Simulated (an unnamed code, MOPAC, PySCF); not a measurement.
Tautomers of CC(=O)C=C. Gas-phase values, no solvent. One relaxed conformer stands for each flexible species; it need not be the lowest. Strings in code marks are SMILES.

Quantity: electronic energy of isomers of C4H6O relative to `C=CC(C)=O` (C–C–C–O torsion 1°), in kcal/mol. The restricted reference of `C=CC(C)=O` and `C=CC(=C)O` is unstable towards unrestricted orbitals. Semi-empirical values (MOPAC) are differences of heats of formation.

Level 1: frozen-core CCSD(T)/cc-pVTZ // M06-2X/def2-TZVP (unnamed code)
Level 2: PBE-D3(BJ)/def2-TZVP // M06-2X/def2-TZVP (PySCF)
Level 3: SVWN5/6-31G* // M06-2X/def2-TZVP (PySCF)
Level 4: PM3 // M06-2X/def2-TZVP (MOPAC)

```tsv
species	level 1	level 2	level 3	level 4
`C=CC(=C)O` (C–C–C–O torsion 9°, C–C–O–H torsion -158°)	11.3	10.8	13.2	14.1
```
